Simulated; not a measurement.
The numbers below are computed, except where a source is named.
Species: neutral flerovium. Configuration: [Rn] 5f14 6d9.5 7s2 7p2 6f0.5 (fractional occupations, a model configuration). Level of theory: Dirac Kohn-Sham, exchange-only LDA, spin-unpolarised, spherical densities, finite nucleus; open shells are shared between the two j in proportion to 2j + 1; Fermi nuclear charge, rms radius 6.1 fm (estimated from 0.836 A^(1/3) + 0.57 fm) (a radial shooting solver on a logarithmic mesh with Libxc functionals).

Radial electron density D(r) = 4 pi r^2 rho(r):

r (bohr)  D(r) (e/bohr)
0.002112          152.7
0.002559          171.5
0.003125          189.2
0.003787          202.5
0.004625          210.9
0.005604          212.2
0.006845          206.5
0.008294          195.7
0.01013           183.2
0.01227           175.6
0.01499           177.9
0.01817           191.8
0.02219           213.3
0.02688           229.3
0.03284           229.3
0.03979           212.8
0.0486            194.9
0.05888           197.9
0.07192           222.2
0.08714           236.9
0.1064            215.3
0.129             177.5
0.1575            167.1
0.1909            183.8
0.2331            175.4
0.2825            127.8
0.345             85.13
0.418             77.69
0.5106            77.61
0.6186            63.63
0.7556            43.85
0.9156            30.33
1.118             21.43
1.355             15.03
1.655             9.703
2.005             5.873
2.449             3.166
2.968             1.616
3.625            0.7637
4.392            0.3576
5.364            0.1459
6.5             0.05038
7.939           0.01228
9.619          0.002422
11.75         0.0009908
14.24          0.002009
17.39          0.004995
21.07           0.01049
25.73           0.01805
31.18           0.02188
38.08           0.01658
46.14          0.007101
56.36          0.001480
68.29         0.0001683

D(r) has 6 maxima, at r = 0.00530, 0.0298, 0.0864, 0.205, 0.471, 30.9 bohr, and minima at 0.0131, 0.0522, 0.149, 0.402 bohr, inside which lie 2.29, 10.47, 30.23, 63.74 electrons.

Timing: the calculation behind this took 0.28 s of wall time on one thread (processor not recorded).
